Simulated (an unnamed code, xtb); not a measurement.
## Isomers of C4H10OSi in order of energy

8 gas-phase structures of C4H10OSi, from a drawn sample of its isomers (lower ones may exist). Each was relaxed with GFN2-xTB:

A. `CC1([SiH3])COC1`, a singlet
B. `C[C@@H]1CO[C@@H]1[SiH3]`, a singlet
C. `C[C@@H]1C[C@H]([SiH3])O1`, a singlet
D. `C[C@@]1([SiH3])CCO1`, a singlet
E. `C[C@@H]1C[C@@H]([SiH3])O1`, a singlet
F. `C[C@@H]1CO[C@H]1[SiH3]`, a singlet
G. `C[C@@H]1OC[C@H]1[SiH3]`, a singlet
H. `C[C@@H]1OC[C@@H]1[SiH3]`, a singlet

Problem. Estimate their order in r2SCAN-D4/def2-SVP//GFN2-xTB energy at these geometries, lowest first.

Solution. Calculated order at r2SCAN-D4/def2-SVP//GFN2-xTB: G (0.0), H (2.2), E (7.1), C (7.4), D (9.7), A (19.3), F (20.5), B (22.7) kJ/mol. Less than 1 kcal/mol parts G and H; E and C; C and D; A and F; F and B, so the order within those pairs means little.

Energies above the lowest of each column, in kJ/mol; the last columns are at r2SCAN-D4/def2-SVP geometries and were run for some of them only (a dash: not run or not comparable):

```
structure  GFN2-xTB  HF/STO-3G  r2SCAN-D4/def2-SVP//GFN2-xTB  r2SCAN-D4/def2-SVP  CCSD(T)/def2-SVP + ΔMP2/def2-TZVPP
        G       2.1        0.0                           0.0                 0.0                                 0.0
        H       4.1        4.8                           2.2                 2.8                                 2.9
        E       0.9        4.1                           7.1                 7.2                                 8.9
        C       0.0        4.1                           7.4                 7.4                                 8.2
        D       0.8       13.3                           9.7                 9.7                                10.8
        A      10.1       18.1                          19.3                19.3                                16.8
        F       5.6       12.0                          20.5                   –                                   –
        B       7.2       17.5                          22.7                   –                                   –
```

CCSD(T)/def2-SVP + ΔMP2/def2-TZVPP puts G lowest of those it was run on, with H within 1 kcal/mol; GFN2-xTB picks C. CCSD(T)/def2-SVP + ΔMP2/def2-TZVPP orders those it was run on as G (0.0), H (2.9), C (8.2), E (8.9), D (10.8), A (16.8) kJ/mol. Less than 1 kcal/mol parts G and H; C and E; E and D, so the order within those pairs means little. Frequencies (GFN2-xTB) were run for A, C, D, E, G, H alone. ΔMP2 is the change of the MP2 energy from the smaller to the larger basis.

Over these structures GFN2-xTB departs from r2SCAN-D4/def2-SVP//GFN2-xTB by 4.9 kJ/mol on average once a common shift is removed. The r2SCAN-D4/def2-SVP//GFN2-xTB energy: about 1.3 s on a shared host (unnamed code, xtb 6.7.1).

Hardware used for the timed runs behind this: 2 threads of Intel Xeon 6975P-C (Granite Rapids). The machines were shared with other jobs. The unnamed code was a development build.
